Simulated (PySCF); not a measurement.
From one molecule to another.

First species: [Ni(CN)(CO)3]-, C₄NNiO₃ (charge -1 and singlet state).
SMILES: `N#[C][Ni-](<-[C-]#[O+])(<-[C-]#[O+])<-[C-]#[O+]`

Second species: cis-RuBr2(CO)4, C₄Br₂O₄Ru (singlet state).
SMILES: `[O+]#[C-]->[Ru]([Br])([Br])(<-[C-]#[O+])(<-[C-]#[O+])<-[C-]#[O+]`

Levels: CAM-B3LYP/def2-SVPD for HOMO energy, LUMO energy, HOMO–LUMO gap and static isotropic polarisability; TDDFT CAM-B3LYP/def2-SVPD for lowest singlet excitation; TDA CAM-B3LYP/def2-SVPD for lowest triplet excitation (Tamm–Dancoff). Geometries: PBE0-D3(BJ)/def2-SVP. Each structure is a single optimised conformer of the isolated species (atoms past krypton carry core potentials, spin–orbit coupling is left out); the electronic structure was computed with PySCF and density fitting.

Which of the two has the higher static isotropic polarisability, and by how much?

The second: 138.1 au against 97.4 au, a difference of 40.7 au.

Which has the higher LUMO energy?

The first: 4.09 eV against -1.65 eV, a difference of 5.74 eV.

Which of the two has the higher HOMO energy, and by how much?

The first: -3.91 eV against -8.79 eV, a difference of 4.88 eV.

Which of the two has the higher S1 energy, and by how much?

The first: 4.12 eV against 3.80 eV, a difference of 0.32 eV.

Which of the two has the higher HOMO–LUMO gap, and by how much?

The first: 8.00 eV against 7.14 eV, a difference of 0.86 eV.

On the first: The 15 singlets span 4.12 to 5.10 eV, and their oscillator strengths add up to 0.24. The polarisability is 14.43 Å³ as a volume (1 au = 0.148185 Å³), or 1.16 au for each of the 84 electrons. The geometry's basis has no diffuse functions, a weakness for an anion.

On the second: The vertical singlet–triplet gap S1 − T1 is 0.40 eV (TDDFT singlet less Tamm–Dancoff triplet; S1: HOMO−1→LUMO, weight 0.69; T1: HOMO−1→LUMO, weight 0.71). S1 lies 3.34 eV below the HOMO–LUMO gap; its leading configuration is HOMO−1→LUMO, weight 0.69. Atoms past krypton carry effective core potentials; spin–orbit coupling is left out.

Of two timed runs behind this (TDDFT CAM-B3LYP/def2-SVPD; inputs of 9 to 11 atoms), the shorter took 77 s of wall time and the longer 3.2 min, on one thread of Arm Neoverse V1. The hosts were shared with other jobs.
